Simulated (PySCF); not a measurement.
C2H6AlF, triplet, geometry from GFN2-xTB (such geometries of metal compounds can be far from the true shape) (a higher spin typed on purpose: for a closed-shell molecule this is an excited state).

Input for PySCF:
```python
from pyscf import gto, scf, dft, solvent

mol = gto.M(
    atom='''
Al   -0.458079   -0.244740   -0.508913
C     1.696030   -0.320001   -0.400343
H     2.033863   -1.318595   -0.154083
H     2.078922    0.417593    0.296125
H     1.964489   -0.056772   -1.418724
C    -0.322960   -0.695152    1.597389
H    -1.370593   -0.676469    1.881245
H     0.227980    0.073667    2.127578
H     0.105641   -1.676881    1.753837
F    -0.813744    1.390000   -0.561376
''',
    basis='6-31g*',
    charge=0,
    spin=2,
    verbose=4,
)

mf = dft.UKS(mol)
mf.xc = 'pbe0'
mf = mf.PCM()
mf.with_solvent.method = 'SS(V)PE'
mf.with_solvent.eps = 4.7113
mf.kernel()
```

Predict the Mulliken (on the basis functions themselves) charges in atom order from PySCF with PBE0/6-31G*, SS(V)PE(chloroform).

Al1 0.56, C2 -0.71, H3 0.22, H4 0.22, H5 0.23, C6 -0.71, H7 0.23, H8 0.22, H9 0.22, F10 -0.49

What <S^2> does PBE0/6-31G*, SS(V)PE(chloroform) give?

2.008

Give the nuclear repulsion energy at the level PBE0/6-31G*, SS(V)PE(chloroform).

151.0135 Eh

These values belong to the state on which the SCF converged, which isn't shown to be the lowest.
